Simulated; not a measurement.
Intended: C2H6Al2Cl4, singlet, at a GFN2-xTB geometry (such geometries of metal compounds can be far from the true shape), HF/STO-3G.

The program was given this input:
Input:
```yaml
crystal:
  periodic: [false, false, false]
  atoms:
    - {symbol: Al, position: [1.28354974, -0.00405151, -0.04293520]}
    - {symbol: Al, position_ang: [-1.28327650, 0.00430630, -0.05042458]}
    - {symbol: C, position_ang: [0.00687997, 1.75758629, -0.39657645]}
    - {symbol: H, position_ang: [0.87197614, 2.30426671, 0.01970951]}
    - {symbol: H, position_ang: [-0.85705231, 2.30989658, 0.01466463]}
    - {symbol: H, position_ang: [0.01070645, 1.96950739, -1.47152813]}
    - {symbol: Cl, position_ang: [1.90567531, -0.01135752, 1.88696771]}
    - {symbol: Cl, position_ang: [2.56716234, -0.00392659, -1.61095405]}
    - {symbol: C, position_ang: [-0.00453054, -1.75539543, -0.40619720]}
    - {symbol: H, position_ang: [-0.87203976, -2.30432603, 0.00202799]}
    - {symbol: H, position_ang: [0.85698869, -2.30995590, 0.00707288]}
    - {symbol: H, position_ang: [-0.00206167, -1.96144605, -1.48229355]}
    - {symbol: Cl, position_ang: [-1.91668763, 0.00108843, 1.87581498]}
    - {symbol: Cl, position_ang: [-2.55768920, 0.01276038, -1.62590713]}
basis:
  gaussian:
    orbitals: STO-3G
hamiltonian:
  xc: hf
```

Output, abridged:

```
Error: invalid value for `crystal.atoms`: an atom of a molecule in open space has symbol and position_ang alone
```

Task: Find the mistake and give the fix.

Result: position was typed without its unit. The program stops before any SCF cycle: `Error: invalid value for 'crystal.atoms': an atom of a molecule in open space has symbol and position_ang alone`. Mend: position_ang.
```diff
   atoms:
-    - {symbol: Al, position: [1.28354974, -0.00405151, -0.04293520]}
+    - {symbol: Al, position_ang: [1.28354974, -0.00405151, -0.04293520]}
```
The mended run converges to -2375.02379 Eh.
